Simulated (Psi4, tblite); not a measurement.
Approach curve of the dimer C5H5N ··· H6Si2 (SMILES c1ccncc1 and [SiH3][SiH3]), singlet. Monomers: optimised at B3LYP-D3(BJ) (def2-TZVP), held rigid. Orientation: lowest of the rigid-body minima from ten starts at GFN2-xTB. Only R, the distance of the centres of mass, is varied, so the lowest point isn't the relaxed dimer.

GFN2-xTB (tblite); SAPT0/jun-cc-pVDZ, frozen core (Psi4).

Interaction energies in kcal/mol; the last columns give the difference from SAPT0:

```tsv
R / Å	GFN2-xTB	SAPT0/jun-cc-pVDZ	GFN2-xTB − SAPT0/jun-cc-pVDZ
3.62	2.12	5.83	-3.71
3.82	-1.26	1.19	-2.44
4.06	-2.83	-1.67	-1.16
4.25	-3.08	-2.63	-0.45
4.44	-2.94	-2.92	-0.02
4.68	-2.56	-2.77	0.21
4.94	-2.08	-2.35	0.27
5.23	-1.59	-1.82	0.23
5.75	-0.97	-1.07	0.10
6.47	-0.48	-0.51	0.03
7.48	-0.19	-0.20	0.01
8.72	-0.07	-0.08	0.00
```

GFN2-xTB is furthest from SAPT0/jun-cc-pVDZ at 3.62 (-3.71 kcal/mol, below); its mean absolute difference over the points is 0.72 kcal/mol.
